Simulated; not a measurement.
Values are calculated unless marked as measured or tabulated.
Species: Cm XI. Configuration: [Rn] (not the ground configuration).

Level of theory: scalar-relativistic Kohn-Sham, LDA (Slater exchange, Perdew-Wang correlation), spin-polarised, spherical densities, finite nucleus; Fermi nuclear charge, rms radius 5.8153 fm (a radial shooting solver on a logarithmic mesh with Libxc functionals).

Energy parts (hartree):
total: -31158.8747
kinetic: 37279.6073
electron-nucleus: -78915.9913
Hartree: 10965.0131
exchange-correlation: -487.5038

Orbitals (lengths in bohr, moments of r in powers of bohr; r(90%) holds 90 % of the orbital's charge):
| orbital | occ. | eigenvalue (hartree) | r(90%) |
|---|---|---|---|
| 1s | 2 | -4732.627 | 0.0238 |
| 2s | 2 | -905.0832 | 0.0841 |
| 2p | 6 | -742.2149 | 0.0830 |
| 3s | 2 | -236.6586 | 0.204 |
| 3p | 6 | -191.8901 | 0.215 |
| 3d | 10 | -155.3953 | 0.203 |
| 4s | 2 | -66.62200 | 0.427 |
| 4p | 6 | -52.00052 | 0.467 |
| 4d | 10 | -38.12987 | 0.494 |
| 4f | 14 | -23.76418 | 0.503 |
| 5s | 2 | -20.02152 | 0.856 |
| 5p | 6 | -15.30720 | 0.965 |
| 5d | 10 | -10.52834 | 1.12 |
| 6s | 2 | -7.38344 | 1.68 |
| 6p | 6 | -5.90758 | 1.92 |

The highest occupied level is 6p at -160.75 eV. Summed over all electrons, <r^2> = 30.99 bohr^2, which gives a Langevin (diamagnetic) susceptibility term of -24.5 x 10^-6 cm^3/mol. The electron density at the nucleus is 9.608e+06 e/bohr^3 (large components only). The density falls to 0.001 e/bohr^3 at r = 2.74 bohr.

Cost: the run behind this took 0.37 s of wall time on one thread (processor not recorded).
